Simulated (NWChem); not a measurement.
System: C₂H₃ClO₂Si; SMILES O1C=CO[SiH]1Cl

NWChem input:

```
start job
memory heap 200 mb stack 900 mb global 1100 mb
geometry units angstroms noautoz
  Cl    -0.436092     1.980113     0.000000
  Si     0.664221     0.252756     0.000000
  O      0.214984    -0.781750     1.246157
  C     -0.416670    -1.860371     0.669639
  C     -0.416670    -1.860371    -0.669639
  O      0.214984    -0.781750    -1.246157
  H      2.091817     0.613295     0.000000
  H     -0.849852    -2.597120     1.344162
  H     -0.849852    -2.597120    -1.344162
end
basis spherical
  * library def2-tzvp
end
dft
  xc b3lyp
  iterations 150
  semidirect filesize 400000000
  mulliken
end
task dft energy
```

Structure relaxed at the PBE0/def2-SVP level.

Q: What results follow from this input? (B3LYP/def2-TZVP.) Quantities: energy (Ha); highest occupied level (eV); orbital gap (eV); dipole (D).

A: 
| Property | Value |
|---|---|
| energy (Ha) | -978.41 |
| highest occupied level (eV) | -6.33 |
| orbital gap (eV) | 6.31 |
| dipole (D) | 1.03 |
